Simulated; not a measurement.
Relaxation of WF4(OH) (intended: SMILES [OH][W]([F])([F])([F])[F]; every atom displaced at random, sigma 0.30 A). Method: PBE0/def2-TZVP with def2 ECPs, unrestricted as run.

Input:
```yaml
crystal:
  periodic: [false, false, false]
  atoms:
    - { symbol: W, position_ang: [0.0834, -0.3102, -0.4932] }
    - { symbol: F, position_ang: [1.4607, -1.4239, -0.4374] }
    - { symbol: F, position_ang: [-0.9364, 0.0208, 1.297] }
    - { symbol: F, position_ang: [-1.707, 0.4757, -0.7703] }
    - { symbol: F, position_ang: [-0.7259, -2.2851, 0.5334] }
    - { symbol: O, position_ang: [0.5335, 1.3486, 0.1146] }
    - { symbol: H, position_ang: [1.2916, 2.1741, -0.2442] }
basis:
  gaussian: { orbitals: def2-TZVP }
hamiltonian:
  xc: pbe0
magnetization:
  spin_polarized: true
  initial_magnetization: 1
relax:
  f_tol: 0.004
  max_steps: 150
  escape_saddle: false
```

Output:

```
[...]
these checks for a lower state are left out or cut short: starts, cluster_reference, orbital_swaps, neighbouring_geometries, increment
integrals: 0.12 GiB planned
1219 factors; their error is unknown
mean field: 1.40 GiB planned
mean field evaluation 224: about -14755.3384 eV, gradient 1.2e-2 eV
mean field -14755.33836644 eV, -542.2486834391 hartree, gradient 2.5e-5 eV, S^2 0.752594; 0 other end points of the search recorded, 0 dependent functions left out
the calculation of the forces begins
reference -14755.33839697 eV, -542.2486845611 hartree; 30, 29 occupied and 171, 172 virtual orbitals, 1219 factors
relax step  18: F+E_penalty+E_count = -14755.33836644 eV  Δ(F+E_penalty+E_count) = -2.436e-2 eV  max|allowed force component| = 7.445e-1 eV/Å  Δτ_max = 0.1910 Å  (74 SCF iters, accepted)
these checks for a lower state are left out or cut short: starts, cluster_reference, orbital_swaps, neighbouring_geometries, increment
integrals: 0.12 GiB planned
1219 factors; their error is unknown
mean field: 1.40 GiB planned
mean field -14755.37348673 eV, -542.2499740860 hartree, gradient 2.0e-5 eV, S^2 0.752724; 0 other end points of the search recorded, 0 dependent functions left out
the calculation of the forces begins
reference -14755.37351648 eV, -542.2499751792 hartree; 30, 29 occupied and 171, 172 virtual orbitals, 1219 factors
relax step  19: F+E_penalty+E_count = -14755.37348673 eV  Δ(F+E_penalty+E_count) = -3.512e-2 eV  max|allowed force component| = 7.350e-1 eV/Å  Δτ_max = 0.1535 Å  (68 SCF iters, accepted)
these checks for a lower state are left out or cut short: starts, cluster_reference, orbital_swaps, neighbouring_geometries, increment
integrals: 0.12 GiB planned
1219 factors; their error is unknown
mean field: 1.41 GiB planned
mean field -14755.46277459 eV, -542.2532553544 hartree, gradient 9.2e-6 eV, S^2 0.752887; 0 other end points of the search recorded, 0 dependent functions left out
the calculation of the forces begins
reference -14755.46280400 eV, -542.2532564351 hartree; 30, 29 occupied and 171, 172 virtual orbitals, 1219 factors
relax step  20: F+E_penalty+E_count = -14755.46277459 eV  Δ(F+E_penalty+E_count) = -8.929e-2 eV  max|allowed force component| = 9.082e-1 eV/Å  Δτ_max = 0.1949 Å  (72 SCF iters, accepted)
these checks for a lower state are left out or cut short: starts, cluster_reference, orbital_swaps, neighbouring_geometries, increment
integrals: 0.12 GiB planned
1219 factors; their error is unknown
mean field: 1.41 GiB planned
mean field evaluation 256: about -14755.5013 eV, gradient 4.9e-1 eV
mean field -14755.57197287 eV, -542.2572683171 hartree, gradient 4.5e-6 eV, S^2 0.752883; 0 other end points of the search recorded, 0 dependent functions left out
the calculation of the forces begins
reference -14755.57200240 eV, -542.2572694024 hartree; 30, 29 occupied and 171, 172 virtual orbitals, 1219 factors
relax step  21: F+E_penalty+E_count = -14755.57197287 eV  Δ(F+E_penalty+E_count) = -1.092e-1 eV  max|allowed force component| = 1.337e0 eV/Å  Δτ_max = 0.1962 Å  (74 SCF iters, accepted)
these checks for a lower state are left out or cut short: starts, cluster_reference, orbital_swaps, neighbouring_geometries, increment
integrals: 0.12 GiB planned
1219 factors; their error is unknown
mean field: 1.41 GiB planned
mean field -14755.65215740 eV, -542.2602150440 hartree, gradient 1.3e-5 eV, S^2 0.752803; 0 other end points of the search recorded, 0 dependent functions left out
the calculation of the forces begins
reference -14755.65218710 eV, -542.2602161357 hartree; 30, 29 occupied and 171, 172 virtual orbitals, 1219 factors
relax step  22: F+E_penalty+E_count = -14755.65215740 eV  Δ(F+E_penalty+E_count) = -8.018e-2 eV  max|allowed force component| = 8.199e-1 eV/Å  Δτ_max = 0.1922 Å  (75 SCF iters, accepted)
these checks for a lower state are left out or cut short: starts, cluster_reference, orbital_swaps, neighbouring_geometries, increment
integrals: 0.12 GiB planned
1219 factors; their error is unknown
mean field: 1.41 GiB planned
mean field evaluation 288: about -14755.6962 eV, gradient 6.2e-5 eV
mean field -14755.69621348 eV, -542.2618340754 hartree, gradient 9.5e-6 eV, S^2 0.752762; 0 other end points of the search recorded, 0 dependent functions left out
the calculation of the forces begins
reference -14755.69624316 eV, -542.2618351661 hartree; 30, 29 occupied and 171, 172 virtual orbitals, 1219 factors
relax step  23: F+E_penalty+E_count = -14755.69621348 eV  Δ(F+E_penalty+E_count) = -4.406e-2 eV  max|allowed force component| = 3.619e-1 eV/Å  Δτ_max = 0.0837 Å  (75 SCF iters, accepted)
these checks for a lower state are left out or cut short: starts, cluster_reference, orbital_swaps, neighbouring_geometries, increment
integrals: 0.12 GiB planned
1219 factors; their error is unknown
mean field: 1.41 GiB planned
mean field -14755.70810844 eV, -542.2622712069 hartree, gradient 1.6e-5 eV, S^2 0.752712; 0 other end points of the search recorded, 0 dependent functions left out
the calculation of the forces begins
reference -14755.70813807 eV, -542.2622722960 hartree; 30, 29 occupied and 171, 172 virtual orbitals, 1219 factors
relax step  24: F+E_penalty+E_count = -14755.70810844 eV  Δ(F+E_penalty+E_count) = -1.189e-2 eV  max|allowed force component| = 1.804e-1 eV/Å  Δτ_max = 0.0470 Å  (51 SCF iters, accepted)
these checks for a lower state are left out or cut short: starts, cluster_reference, orbital_swaps, neighbouring_geometries, increment
integrals: 0.12 GiB planned
1219 factors; their error is unknown
mean field: 1.41 GiB planned
mean field -14755.70901720 eV, -542.2623046034 hartree, gradient 1.3e-5 eV, S^2 0.752709; 0 other end points of the search recorded, 0 dependent functions left out
the calculation of the forces begins
reference -14755.70904684 eV, -542.2623056926 hartree; 30, 29 occupied and 171, 172 virtual orbitals, 1219 factors
relax step  25: F+E_penalty+E_count = -14755.70901720 eV  Δ(F+E_penalty+E_count) = -9.088e-4 eV  max|allowed force component| = 2.887e-2 eV/Å  Δτ_max = 0.0110 Å  (52 SCF iters, accepted)
these checks for a lower state are left out or cut short: starts, cluster_reference, orbital_swaps, neighbouring_geometries, increment
integrals: 0.12 GiB planned
1219 factors; their error is unknown
mean field: 1.41 GiB planned
mean field -14755.70914646 eV, -542.2623093534 hartree, gradient 1.6e-5 eV, S^2 0.752713; 0 other end points of the search recorded, 0 dependent functions left out
the calculation of the forces begins
reference -14755.70917610 eV, -542.2623104428 hartree; 30, 29 occupied and 171, 172 virtual orbitals, 1219 factors
relax step  26: F+E_penalty+E_count = -14755.70914646 eV  Δ(F+E_penalty+E_count) = -1.293e-4 eV  max|allowed force component| = 1.165e-2 eV/Å  Δτ_max = 0.0044 Å  (73 SCF iters, accepted)
these checks for a lower state are left out or cut short: starts, cluster_reference, orbital_swaps, neighbouring_geometries, increment
integrals: 0.12 GiB planned
1219 factors; their error is unknown
mean field: 1.41 GiB planned
mean field evaluation 320: about -14755.6466 eV, gradient 1.3e-4 eV
mean field -14755.70915080 eV, -542.2623095128 hartree, gradient 1.9e-5 eV, S^2 0.752714; 0 other end points of the search recorded, 0 dependent functions left out
the calculation of the forces begins
reference -14755.70918044 eV, -542.2623106021 hartree; 30, 29 occupied and 171, 172 virtual orbitals, 1219 factors
relax step  27: F+E_penalty+E_count = -14755.70915080 eV  Δ(F+E_penalty+E_count) = -4.338e-6 eV  max|allowed force component| = 2.084e-3 eV/Å  Δτ_max = 0.0007 Å  (51 SCF iters, accepted)
integrals: 0.12 GiB planned
1219 factors; their error is unknown
mean field: 1.41 GiB planned
mean field evaluation 352: about -14755.7092 eV, gradient 1.5e-4 eV
mean field -14755.70915080 eV, -542.2623095128 hartree, gradient 1.9e-5 eV, S^2 0.752714; 3 other end points of the search recorded, 0 dependent functions left out
the calculation of the forces begins
reference -14755.70918044 eV, -542.2623106021 hartree; 30, 29 occupied and 171, 172 virtual orbitals, 1219 factors
Total energy: -14755.70918044 eV, -542.2623106021 hartree
Atom 0 at    -0.329491    -0.246396     0.034864 Å, force     0.002084     0.001959     0.001089 eV/Å
Atom 1 at     0.899245    -0.685049    -1.349618 Å, force    -0.000774    -0.000326     0.000330 eV/Å
Atom 2 at    -1.556769     0.171645     1.398563 Å, force     0.000654    -0.000427    -0.000289 eV/Å
Atom 3 at    -1.585577     0.210534    -1.214409 Å, force     0.000413    -0.000502    -0.000235 eV/Å
Atom 4 at     0.125338    -1.774025     0.933083 Å, force    -0.000514     0.000812    -0.000888 eV/Å
Atom 5 at     0.838134     1.148466     0.393660 Å, force    -0.000872    -0.001008    -0.000347 eV/Å
Atom 6 at     1.609021     1.174826    -0.196244 Å, force    -0.000992    -0.000507     0.000339 eV/Å
Dipole moment:     0.238719     0.077735    -0.118187 e Å
```

Vibrations at the relaxed geometry, end of the output:

```
the calculation of the forces begins
reference -14755.70912854 eV, -542.2623086949 hartree; 30, 29 occupied and 171, 172 virtual orbitals, 1219 factors
Total energy: -14755.70918664 eV, -542.2623108299 hartree
Atom 0 at    -0.329491    -0.246396     0.034864 Å, force     0.001881     0.002934     0.001913 eV/Å
Atom 1 at     0.899245    -0.685049    -1.349617 Å, force    -0.000653    -0.000598     0.000088 eV/Å
Atom 2 at    -1.556769     0.171645     1.398563 Å, force     0.000484    -0.000682    -0.000331 eV/Å
Atom 3 at    -1.585577     0.210534    -1.214409 Å, force     0.000432    -0.000628    -0.000457 eV/Å
Atom 4 at     0.125338    -1.774025     0.933083 Å, force    -0.000356     0.000713    -0.001072 eV/Å
Atom 5 at     0.838134     1.148466     0.393661 Å, force    -0.000748    -0.001114    -0.000447 eV/Å
Atom 6 at     1.609021     1.174826    -0.196244 Å, force    -0.001040    -0.000624     0.000306 eV/Å
Dipole moment:     0.238715     0.077739    -0.118182 e Å
Vibrations: 126.00 131.83 185.21 190.34 239.42 254.80 267.09 630.65 631.01 658.75 706.76 727.68 770.14 917.38 3713.99 cm⁻¹, zero-point energy 0.629284 eV
```

Outcome: the intended bonds are there; minimum. Spin–orbit coupling is left out, which matters for heavy atoms. The multiplicity was held at 2; other spin states were not compared, and one may lie lower. <S²> = 0.75. Bonds are judged by distance (1.2 times the sum of covalent radii, 1.32 for bridging hydrogen, 1.5 where pieces are held stiffly; atoms across a flat four-ring of two O, N, S or halogen bridges, and doubly bridged s-block atoms, are not joined).
